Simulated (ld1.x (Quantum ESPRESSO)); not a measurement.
Building the TM potential for einsteinium (PBE, scalar-relativistic).

* Element: einsteinium
* Generator: ld1.x (Quantum ESPRESSO) 7.5
* Type: norm-conserving Troullier–Martins (Kleinman–Bylander form)
* Functional: PBE
* Relativity: scalar-relativistic
* Frozen core: [Xe] 4f14 5d10
* Valence charge: 21
* Reference configuration: 5f11 6s2 6p6 6d0 7s1 7p1
* Partial waves: 6p (bound): rc 2.05 bohr; 6d (bound, empty): rc 2.95 bohr; 5f (bound): rc 1.00 bohr; 6s (bound): rc 2.20 bohr
* Local potential: the s channel
* Core correction: Bessel-smoothed model core, default radius (core density twice the valence density)

Occupied shells without a wave of their own: 7p, 7s. They enter only through the test configuration that unscreens the potential, and ld1.x also counts them in the model core charge.

All-electron outer shells of the reference configuration (PBE, scalar-relativistic, ld1.x):

| shell | level (eV) | outermost node (bohr) | outermost maximum (bohr) |
| --- | --- | --- | --- |
| 5p | -273.96 | 0.36 | 0.62 |
| 5d | -133.33 | 0.38 | 0.69 |
| 6s | -60.08 | 0.67 | 1.17 |
| 6p | -26.43 | 0.77 | 1.43 |
| 5f | -6.41 | 0.38 | 0.84 |
| 7s | -5.14 | 1.53 | 3.13 |
| 6d | -1.89 | 0.93 | 2.29 |
| 7p | -1.65 | 2.01 | 4.85 |

Problem. Does this generation succeed?

Solution. No. ld1.x (Quantum ESPRESSO) 7.5 stopped with "run_pseudo: Errors in PS-KS equation": the pseudo-atom solver did not find the valence states with the expected number of nodes, which is the usual sign of a ghost state. Before that it printed "Warning: n=4, l=3 expected 0 nodes, found 1".

The run behind this lasted 2 s of wall time on one thread (processor not recorded).
